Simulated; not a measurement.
A set of 12 reactions (ligand exchange), with CCSD(T)/CBS values in kJ/mol:

```tsv
reaction	ΔE
`C[N]([SiH3])[AlH][F]` + `BN[SiH2]Cl` → `BN([SiH3])[SiH2]Cl` + `C[NH][AlH][F]`	8.2
`[OH][GeH2][NH][SiH](O)F` + CH₃SH → `CS[SiH](O)F` + `[NH2][GeH2][OH]`	36.3
`C=C[Si](F)(F)F` + `O[SiH](O)O` → `O[SiH](O)O[Si](F)(F)F` + `C=C`	-121.7
`B[SiH](F)CC` + CH₃OH → `B[SiH](F)OC` + `CC`	-113.5
`[OH][GeH]([F])[SiH2]Cl` + `NCF` → `FCN[SiH2]Cl` + `[OH][GeH2][F]`	-46.6
`[SiH3][AlH][Cl]` + `O[SiH](F)[SiH3]` → `F[SiH]([SiH3])O[SiH3]` + `[AlH2][Cl]`	-95.4
`[AlH2][C]1(Cl)C[SiH2]1` + `N=C[SiH3]` → `[AlH2]/[N]=C\[SiH3]` + `ClC1C[SiH2]1`	-59.8
`[SiH3][O][Al]([SH])[SH]` + `C#CN` → `C#CN[SiH3]` + `[OH][Al]([SH])[SH]`	59.6
`C[Se][AlH][F]` + CH₃NH₂ → `C[NH][AlH][F]` + `C[SeH]`	22.8
`[AlH2][NH][SiH3]` + `CC(=N)O` → `C/C(O)=N\[SiH3]` + `[NH2][AlH2]`	8.2
`O[SiH](O)[AlH2]` + H₂S → `[AlH2][SH]` + `O[SiH2]O`	-148.7
`BBBr` + `N=CF` → `BN=CF` + `BBr`	-115.6
```

Program: an electronic-structure code. Geometries: PBE0-D4/def2-TZVP. ΔE: electronic, gas phase. CBS: MP2 limit from def2 TZ/QZ plus the TZ coupled-cluster correction, frozen cores. This one scheme is used for every species. Double bonds are as drawn, so ΔE can hold a change between cis and trans. DFT in def2-TZVPP. B3LYP here is the variant with VWN-RPA as its local correlation; programs differ in this. For Br, Ge, Se outer-core shells are correlated without core-valence functions, which leaves a few kJ/mol of doubt a bond. Scalar relativity is left out up to krypton. One conformer a species, not always the lowest. Close contacts that the SMILES don't draw, and that count in the energies: Cl···Al 2.46 Å in `[AlH2][C]1(Cl)C[SiH2]1`.

(1) Give the mean, mean absolute and largest difference (level minus CCSD(T)/CBS, kJ/mol) for: B3LYP-D4, ωB97M-V, B2PLYP, PBE, r2SCAN, B3LYP, HF/def2-TZVPP, SCS-MP2/def2-TZVPP, CCSD(T)/def2-TZVPP, HF/def2-QZVPP, MP2/def2-QZVPP, SCS-MP2/def2-QZVPP, HF/CBS(def2), CCSD/CBS(def2). (Best estimate.)

The largest T1 diagnostic in the set is 0.015, for `[AlH2]/[N]=C\[SiH3]` (customary mark 0.02).

CCSD(T)/CBS is a level of theory with its own doubt, and the functionals carry their triple-zeta basis error, so these figures describe this set and don't rank the functionals.

## Answers

(1) The program gave:
| level | mean | mean absolute | largest |
| --- | --- | --- | --- |
| B3LYP-D4 | -2.0 | 4.2 | -10.6 |
| ωB97M-V | -1.1 | 2.3 | -5.1 |
| B2PLYP | -3.1 | 3.9 | -10.4 |
| PBE | 5.5 | 11.4 | 30.2 |
| r2SCAN | 0.2 | 3.6 | 7.9 |
| B3LYP | -2.3 | 5.4 | -15.1 |
| HF/def2-TZVPP | -7.6 | 11.7 | -23.8 |
| SCS-MP2/def2-TZVPP | -4.0 | 5.1 | -11.8 |
| CCSD(T)/def2-TZVPP | 0.1 | 1.7 | 5.0 |
| HF/def2-QZVPP | -8.4 | 12.6 | -26.9 |
| MP2/def2-QZVPP | -3.7 | 3.7 | -10.5 |
| SCS-MP2/def2-QZVPP | -4.3 | 4.7 | -13.3 |
| HF/CBS(def2) | -8.5 | 12.7 | -27.3 |
| CCSD/CBS(def2) | -0.9 | 1.9 | -4.0 |

Wall-clock times of runs on species here (3 to 13 atoms): PBE0-D4/def2-TZVPP single point (47 runs), 0.25 to 4.4 s each on 2 to 4 threads, plus one NVIDIA H100 GPU for 2 of the runs; wB97M-V/def2-TZVPP single point (47 runs), 0.7 to 17 s each on 2 to 4 threads, plus one NVIDIA H100 GPU for 2 of the runs; PBE0-D4/def2-TZVP relaxation (47 runs), 0.6 s to 7.6 min each on 2 to 4 threads, plus one NVIDIA H100 GPU for 2 of the runs; PBE0-D4/def2-TZVP vibrational analysis (40 runs), 2.9 s to 5 min each on 2 to 4 threads, plus one NVIDIA H100 GPU for one of the runs. They ran on various AMD EPYC, Arm Neoverse and Intel Xeon processors (where recorded). Some hosts and some GPUs were shared with other jobs. The program was a development build.
